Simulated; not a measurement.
Spin polarisation of the 5f4 shell in Np3+. Start: [Rn] 5f(up 2, down 2); electrons of 5f are moved from spin down to spin up, other shells keep equal spins. Method: scalar-relativistic Kohn-Sham, PBE, spin-polarised, spherical densities, finite nucleus; Fermi nuclear charge, rms radius of each element as measured or else 0.836 A^(1/3) + 0.57 fm; computed with a radial shooting solver on a logarithmic mesh with Libxc functionals.

\begin{tabular}{lrrrr}
moment (Bohr magnetons) & E - E(0) (eV) & e(5f up) (eV) & e(5f down) (eV) & 6p down minus up (eV) \\ \hline
0 & 0.000 & -27.079 & -27.079 & 0.000 \\
1 & -0.143 & -27.352 & -26.780 & 0.446 \\
2 & -0.572 & -27.599 & -26.455 & 0.894 \\
3 & -1.287 & -27.821 & -26.104 & 1.345 \\
4 & -2.290 & -28.017 & -25.724 & 1.800 \\
\end{tabular}

At moment 4 the spin-polarisation energy is -2.290 eV and the 5f exchange splitting 2.293 eV, that is 0.573 eV per Bohr magneton; E = -I m^2/4 would give I = 0.572 eV.

Run times: 5 timed runs behind this needed 0.23 s of wall time each, on one thread (processor not recorded).
